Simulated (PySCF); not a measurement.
# How does the mean 15N shielding change from B97-2/pcSseg-2 to PBE0/pcSseg-2?

All runs: PySCF with density fitting, gas phase, non-relativistic, closed shells, each molecule at its own PBE0-D3(BJ)/def2-TZVP geometry. Shieldings use GIAOs. B97-2: 21 % exact exchange; PBE0: 25 % exact exchange.

Mean 15N shielding (ppm):

| molecule | B97-2/pcSseg-2 | PBE0/pcSseg-2 |
| --- | --- | --- |
| BN | 146.9 | 143.6 |
| C=CC(=O)N(C)C | 147.6 | 148.0 |
| CN(C)/C=C/C=O | 164.8 | 165.4 |
| CC(C)(C)N=C=O | 193.2 | 192.0 |
| CN1CCCC1=O | 133.3 | ? |
| O=CN1CCCC1 | 116.7 | 116.0 |
| O=C1CCCCN1 | 134.5 | 134.0 |

Problem. Predict the missing value of `CN1CCCC1=O` from the other molecules.

Solution. The functional change moves the other 6 molecules by -0.8 ppm on average (standard deviation 1.4), which puts `CN1CCCC1=O` at 133.3 − 0.8 = 132.5 ppm. A straight line through the pairs, y = 1.000x − 0.80, gives 132.5 ppm. The run gave 133.1 ppm: the mean change misses by 0.6, the line by 0.6 ppm.

Problem. Which of the two rules would one have trusted beforehand?

Solution. Leaving out each listed molecule in turn and predicting it from the rest, the mean change misses by 1.17 ppm on average and the line by 1.36; so neither has a clear lead.

Problem. Is the change the same for all, and does it alter the order of the molecules?

Solution. Among the 6 molecules with both values given it runs from -3.3 ppm for `BN` to +0.6 ppm for `CN(C)/C=C/C=O`; `CN1CCCC1=O` moves by -0.2 ppm, inside this range. The change is not of one sign for all. No pair among the 6 changes order.

The figures describe these molecules alone; neither level is taken as the truth.

Wall time of the runs with 6 to 16 atoms in the input: B97-2/pcSseg-2 NMR shielding (7 runs), 2.9 to 99 s each; PBE0/pcSseg-2 NMR shielding (7 runs), 4 to 94 s each. They ran on one thread of various AMD EPYC, Arm Neoverse and Intel Xeon processors. The times give a sense of scale, and aren't a controlled comparison. The hosts were shared with other jobs, which can slow a run.
